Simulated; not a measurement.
One composition, many first guesses: Al2H2O. Multiplicity 1 throughout.

The numbers are results of PBE-D3(BJ)/def2-TZVP, restricted as run, not measurements.

|  | start | first stationary point | final structure | point group | ΔE (kcal/mol) |
|---|---|---|---|---|---|
| A | [OH][AlH][Al] | minimum | formed Al–O (bonds: 1 Al–Al, 1 Al–H, 2 Al–O, 1 H–O) | Cs | 40.8 |
| B | [O]=[Al][AlH2] | minimum | same bonds | C2v | 64.0 |
| C | [Al][O][AlH2] | minimum | same bonds | C2v | 0.0 |

ΔE is the electronic energy of the final structure above the lowest one found. Bonds are judged by distance (1.2 times the sum of covalent radii, 1.32 for bridging hydrogen, 1.5 where pieces are held stiffly; atoms across a flat four-ring of two O, N, S or halogen bridges, and doubly bridged s-block atoms, are not joined). An optimiser finds the nearest stationary point, so a lower structure may exist. Each isomer stands in the conformation that its start led to.
